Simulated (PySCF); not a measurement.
# `C=CS[SiH2]F`, C2H5FSSi

Geometry:
| atom | x (Å) | y (Å) | z (Å) |
| --- | --- | --- | --- |
| C1 | 1.621 | 0.081 | -0.009 |
| C2 | 1.025 | -0.983 | 0.498 |
| S3 | -0.699 | -1.318 | 0.569 |
| Si4 | -1.682 | 0.457 | -0.122 |
| F5 | -1.289 | 0.766 | -1.650 |
| H6 | 1.083 | 0.896 | -0.460 |
| H7 | 2.695 | 0.163 | 0.007 |
| H8 | 1.580 | -1.800 | 0.932 |
| H9 | -1.241 | 1.623 | 0.616 |
| H10 | -3.085 | 0.119 | -0.109 |

Method used: quadratic response CAM-B3LYP/aug-cc-pVDZ first hyperpolarisability, Taylor convention, gas phase (PySCF 2.14.0). Geometry: GFN2-xTB.

(1) Give the tensor of the static β(0;0,0) in the axes of these coordinates.

Answers

(1) In au, Taylor convention; rows are the first index (the induced dipole):
```csv
,xx,yy,zz,xy,xz,yz
x,-11.6,+37.7,+11.5,-76.8,+12.4,-9.8
y,-76.8,-10.6,+17.5,+37.7,-9.8,-25.1
z,+12.4,-25.1,-58.9,-9.8,+11.5,+17.5
```
Norm of βᵢ = ⅓ Σⱼ (βᵢⱼⱼ + βⱼᵢⱼ + βⱼⱼᵢ): 106.9 au, hyper-Rayleigh value 61.0 au.

Cost: the PySCF run behind this (10 atoms in its input) needed 21 s of wall time on one thread of Arm Neoverse V2, with a peak memory of 0.61 GiB. The host was shared, so the time is rough.
